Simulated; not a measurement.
A nudged elastic band was laid between two geometries of C$_{4}$H$_{12}$AlF (18 atoms, charge 0, multiplicity 1).

Method: RHF/6-31G* in the program.

```
movable images  : 5
climbing image  : yes
spring          : 5.0 eV/Å²
optimiser       : quadratic models (default)
start path      : through a guess of the saddle point
force threshold : 0.03 eV/Å
iteration limit : 60
end points      : relaxed
```

Initial state:

```xyz
18
Properties=species:S:1:pos:R:3
Al 0.011 -0.154 0.190
C 0.079 0.095 2.178
H -0.806 -0.342 2.649
H 0.934 -0.440 2.602
C 0.177 1.568 2.621
H 0.214 1.674 3.703
H 1.070 2.044 2.223
H -0.677 2.145 2.274
C 1.700 0.008 -0.839
H 1.676 -0.562 -1.767
H 1.890 1.044 -1.121
H 2.572 -0.325 -0.279
C -1.730 0.070 -0.733
H -2.573 -0.278 -0.138
H -1.923 1.120 -0.957
H -1.767 -0.458 -1.685
F -0.019 -2.304 0.475
H 0.016 -2.475 1.379
```

Final state:

```xyz
18
Properties=species:S:1:pos:R:3
Al -0.040 -0.545 -0.762
C 0.184 -0.325 3.409
H -0.634 -0.427 4.115
H 1.113 -0.387 3.967
C 0.089 0.998 2.649
H 0.122 1.848 3.323
H 0.915 1.112 1.950
H -0.842 1.066 2.091
C 1.731 0.080 -1.336
H 2.144 -0.582 -2.096
H 1.708 1.081 -1.759
H 2.442 0.084 -0.512
C -1.773 0.266 -1.206
H -2.513 0.098 -0.428
H -1.700 1.339 -1.372
H -2.176 -0.168 -2.121
F -0.075 -1.936 0.131
H 0.145 -1.170 2.730
```

(1) What changes between the two ends?

(2) What energy profile does the band end with?

(3) What is the geometry of the highest image?

Answers

(1) Bonds broken: Al1–C2, F17–H18. Bonds formed: C2–H18. C4H12AlF becomes C2H6 + C2H6AlF.

(2) It converged. The highest image is number 2 of 0 to 6, 0.3 kcal/mol above the first end and 56.7 kcal/mol above the last; the last end lies 56.4 kcal/mol below the first. Neighbouring images differ by up to 2.3 eV, so the band resolves the path poorly. A vibrational analysis at the climbing image gives one clearly imaginary mode, 88i cm⁻¹: a first-order saddle point. The orbitals stay closed-shell, which can raise the energy where a bond breaks towards radicals; this wasn't checked here.

| image | path coordinate (Å) | energy (kcal/mol) | Al1–C2 (Å) | F17–H18 (Å) | C2–H18 (Å) |
| --- | --- | --- | --- | --- | --- |
| 0 | 0.00 | 0.0 | 2.00 | 0.92 | 2.69 |
| 1 | 2.53 | 0.3 | 2.01 | 0.92 | 2.68 |
| 2 | 5.05 | 0.3 | 2.00 | 0.92 | 2.68 |
| 3 | 7.62 | -53.3 | 3.35 | 2.39 | 1.09 |
| 4 | 10.19 | -56.4 | 4.19 | 2.74 | 1.08 |
| 5 | 12.75 | -56.3 | 4.28 | 2.71 | 1.08 |
| 6 | 15.32 | -56.4 | 4.18 | 2.72 | 1.08 |

(3) 
```xyz
18
Properties=species:S:1:pos:R:3
Al -0.010 -0.128 0.176
C 0.070 0.057 2.171
H -0.849 -0.325 2.625
H 0.879 -0.554 2.582
C 0.276 1.505 2.658
H 0.311 1.576 3.743
H 1.206 1.922 2.281
H -0.528 2.155 2.322
C 1.692 -0.087 -0.843
H 2.516 -0.565 -0.315
H 1.605 -0.572 -1.814
H 2.004 0.939 -1.039
C -1.731 0.259 -0.738
H -2.316 -0.645 -0.907
H -2.362 0.929 -0.155
H -1.588 0.722 -1.713
F -0.199 -2.285 0.420
H -0.137 -2.472 1.319
```

Time of the run: 7.7 min on 2 threads of AMD EPYC 7R43 64-Core Processor (Zen 3), with other jobs on the host, peak memory 0.32 GiB.
